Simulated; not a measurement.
Results at the PBE0-D4/def2-TZVP geometry: HOMO energy (B3LYP/def2-TZVPP) -7.07 eV; HOMO energy (ωB97M-V/def2-TZVPP) -9.64 eV; HOMO–LUMO gap (ωB97M-V/def2-TZVPP) 11.24 eV.

Each molecule was computed in one conformer, which needn't be the lowest.

Question: Which molecule gave them?
A. `C=C1C[Si]1(O)Cl`
B. `NB[SiH2]N`
C. `O=CC=O`
D. `[NH2][AlH][O]C[SiH3]`

Answer: D. The others give `C=C1C[Si]1(O)Cl`: -7.15, -9.54, 10.71; `NB[SiH2]N`: -6.42, -8.86, 10.11; `O=CC=O`: -7.65, -10.22, 9.48.

B3LYP here is the variant with VWN-RPA as its local correlation; programs differ in this.

Wall-clock times of runs on species here: PBE0-D4/def2-TZVP vibrational analysis (3 runs), 13 s to 2.1 min each. They ran on 2 to 4 threads of various AMD EPYC, Arm Neoverse and Intel Xeon processors. Shared hosts; development build.
